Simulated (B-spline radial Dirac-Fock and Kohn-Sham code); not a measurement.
# Atomic roentgenium: differential elastic cross section for electrons at 30 keV

The computed values come from an atomic code on a B-spline grid: relativistic (Dirac) partial waves in the static field of the Dirac-Fock atom with Furness-McCarthy exchange, without polarisation or absorption potentials.

Input file task.json (cfg lists n, l and occupation; rrms is the nuclear radius in fm):

```json
{"items": [{
  "Z": 111,
  "q": 0,
  "cfg": [[1, 0, 2], [2, 0, 2], [2, 1, 6], [3, 0, 2], [3, 1, 6], [3, 2, 10], [4, 0, 2], [4, 1, 6], [4, 2, 10], [4, 3, 14], [5, 0, 2], [5, 1, 6], [5, 2, 10], [5, 3, 14], [6, 0, 2], [6, 1, 6], [6, 2, 10], [7, 0, 1]],
  "A": 282,
  "rrms": 6.0522,
  "do": "elastic",
  "energies": [[30000, 0]],
  "theta": [0, 1, 2, 3, 5, 7, 10, 15, 20, 25, 30, 40, 50, 60, 70, 80, 90, 100, 110, 120, 130, 140, 150, 160, 170, 180]
}]}
```

Launch: `python xray2_run.py task.json out`

| θ (°) | dσ/dΩ (Å²/sr) | Sherman function |
| --- | --- | --- |
| 0 | 126 | 0.000 |
| 1 | 82.5 | 0.000 |
| 2 | 34.1 | 0.000 |
| 3 | 14.0 | 0.000 |
| 5 | 3.44 | 0.000 |
| 7 | 1.25 | 0.000 |
| 10 | 0.426 | 0.002 |
| 15 | 0.126 | 0.007 |
| 20 | 0.0514 | 0.009 |
| 25 | 0.0265 | -0.003 |
| 30 | 0.0157 | -0.025 |
| 40 | 0.00685 | -0.064 |
| 50 | 0.00349 | -0.026 |
| 60 | 0.00193 | 0.115 |
| 70 | 0.00114 | 0.301 |
| 80 | 0.000722 | 0.398 |
| 90 | 0.000512 | 0.254 |
| 100 | 0.000434 | -0.126 |
| 110 | 0.000445 | -0.483 |
| 120 | 0.000515 | -0.629 |
| 130 | 0.000617 | -0.604 |
| 140 | 0.000730 | -0.501 |
| 150 | 0.000836 | -0.375 |
| 160 | 0.000921 | -0.247 |
| 170 | 0.000975 | -0.122 |
| 180 | 0.000994 | 0.000 |

The total elastic cross section is 0.612 Å², the first transport cross section 0.0146 Å² and the second, weighted with (3/2) sin²θ, 0.0255 Å². The mean deflection is ⟨1 − cos θ⟩ = 0.0239, and 0.61 % of the collisions scatter beyond 90°.

On this grid of angles the cross section has a minimum near 100°.

Phase shifts modulo π (rad) for κ = −1 to −5: 1.090, -0.912, 1.092, 0.307, -0.261.
